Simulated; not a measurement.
All-electron atom: neutral francium in [Rn] 7s1.

Method: Dirac Kohn-Sham, PBEsol, spin-unpolarised, spherical densities, finite nucleus; Fermi nuclear charge, rms radius 5.6951 fm; computed with a radial shooting solver on a logarithmic mesh with Libxc functionals.

Energy parts (hartree):
total: -24312.1751
kinetic: 28939.6438
electron-nucleus: -62045.5116
Hartree: 9220.2657
exchange-correlation: -426.5730

Orbitals (lengths in bohr, moments of r in powers of bohr):
orbital  occ.  eigenvalue (hartree)   <1/r>      <r>
1s1/2       2             -3714.158   111.2  0.01481
2s1/2       2             -678.8549   27.81  0.06150
2p1/2       2             -653.8843   27.78  0.05012
2p3/2       4             -547.0459   21.36  0.05967
3s1/2       2             -167.4153   10.17   0.1599
3p1/2       2             -155.9754   10.09   0.1506
3p3/2       4             -131.7361   8.396   0.1679
3d3/2       4             -113.0602   8.299   0.1453
3d5/2       6             -108.0066   7.940   0.1505
4s1/2       2             -40.47493   4.344   0.3502
4p1/2       2             -35.39549   4.237   0.3496
4p3/2       4             -29.26007   3.653   0.3851
4d3/2       4             -21.01427   3.466   0.3851
4d5/2       6             -19.87241   3.340   0.3961
4f5/2       6              -9.08907   3.043   0.3945
4f7/2       8              -8.80903   2.996   0.4002
5s1/2       2              -8.10336   1.874   0.7507
5p1/2       2              -6.23382   1.760   0.7891
5p3/2       4              -4.91596   1.546   0.8720
5d3/2       4              -2.21302   1.301    1.017
5d5/2       6              -2.03027   1.254    1.050
6s1/2       2              -1.03968  0.7423    1.766
6p1/2       2              -0.57390  0.6320    2.054
6p3/2       4              -0.40570  0.5440    2.352
7s1/2       1              -0.07982  0.2270    5.493
7p1/2       0              -0.02720  0.1593    7.738
7p3/2       0              -0.01953  0.1403    8.778

The highest occupied level is 7s1/2 at -2.172 eV. The electron density at the nucleus is 4.081e+06 e/bohr^3.

The calculation behind this needed 0.22 s of wall time on one thread (processor not recorded).
